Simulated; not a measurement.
Reaction 5 R1 + R2 → 3 P1 + P2 + 2 P3, each structure at its B3LYP-D3(BJ)/def2-SVP stationary point, reached from a drawn start (curvature not checked).
P1: CH4 (SMILES C), charge 0, multiplicity 1.
R1: H2 (SMILES [H][H]), charge 0, multiplicity 1.
P2: H2O (SMILES O), charge 0, multiplicity 1.
P3: SiH4 (SMILES [SiH4]), charge 0, multiplicity 1.
R2, C3H12OSi2 (SMILES C[Si](C)(C)O[SiH3]) (charge 0, multiplicity 1, Z-matrix in Å and degrees):
```
Si
O 1 1.6779
Si 2 1.6520 1 145.98
H 3 1.4890 2 108.94 1 -180.00
H 3 1.4943 4 108.94 2 121.06
H 3 1.4943 4 108.94 5 117.89
C 1 1.8740 2 106.86 3 180.00
H 7 1.1019 1 110.86 2 59.89
H 7 1.1019 8 107.87 1 121.55
H 7 1.1025 8 108.02 9 116.52
C 1 1.8794 2 108.61 3 -60.12
H 11 1.1021 1 110.96 2 -58.65
H 11 1.1024 12 107.82 1 -122.02
H 11 1.1027 12 107.89 13 -116.10
C 1 1.8794 2 108.61 3 60.11
H 15 1.1021 1 110.96 2 58.65
H 15 1.1024 16 107.82 1 122.02
H 15 1.1027 16 107.89 17 116.10
```

P less R. No zero-point or thermal terms. One arrangement of each flexible species, with no search for the lowest.

Cores are frozen in the correlated methods. CBS: X⁻³ extrapolation of the correlation energy, Hartree–Fock from the larger set.

Codes used: the program with Gaussian orbitals. Each number belongs to the level named beside it.

Question: What reaction energy does MP2/CBS(cc-pV(T+d)Z, cc-pV(Q+d)Z) + ΔCCSD(T)/cc-pV(D+d)Z give?

Answer: 20.0 kcal/mol

Question: What reaction energy does CCSD(T)/cc-pV(D+d)Z give?

Answer: 5.1 kcal/mol

Question: What reaction energy does HF/cc-pV(D+d)Z give?

Answer: -9.6 kcal/mol
